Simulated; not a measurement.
Reactions of `C=CC(=N)F`.

Isolated molecules relaxed with PBE0-D4/def2-TZVP; ΔE leaves out vibrations. CBS: MP2 limit from def2 TZ/QZ plus the TZ coupled-cluster correction, frozen cores. This one scheme is used for every species, atoms too. No spin–orbit coupling; open shells (•) take unrestricted orbitals. Spin–orbit coupling would lower the free atoms: a little for C, F. One conformer a species, not always the lowest.

Problem. Order these by ΔE at CCSD(T)/CBS, lowest first. (An estimate is asked.)
A. `C=CC(=N)F` + `BN` → `BNC(=N)F` + ethylene
B. `C=CC(=N)F` + `N[SiH3]` → `C=CN[SiH3]` + `N=CF`
C. `C=CC(=N)F` + CH₄ → `C=CC(C)=N` + H–F
D. `C=CC(=N)F` + H₂ → `C=CC=N` + H–F
E. `C=CC(=N)F` → `NC1=C(F)C1`
F. `C=CC(=N)F` → `NC1(F)C=C1`
G. `C=CC(=N)F` → 3 C• + F• + 4 H• + N•
H. `C=CC(=N)F` → `CC(F)=C=N`

Solution. D (-0.44 eV), C (+0.01 eV), A (+0.29 eV), B (+0.46 eV), H (+1.10 eV), F (+1.67 eV), E (+2.26 eV), G (+39.33 eV).

Largest T1 diagnostic: 0.014, for `BNC(=N)F`.

Wall times of runs on species here: PBE0-D4/def2-TZVP vibrational analysis (14 runs), 0.15 s to 2.5 min each. They ran on 2 to 4 threads of various AMD EPYC and Arm Neoverse processors (where recorded), plus one NVIDIA H100 GPU for one of the runs. Some shared hosts and GPUs; development build.
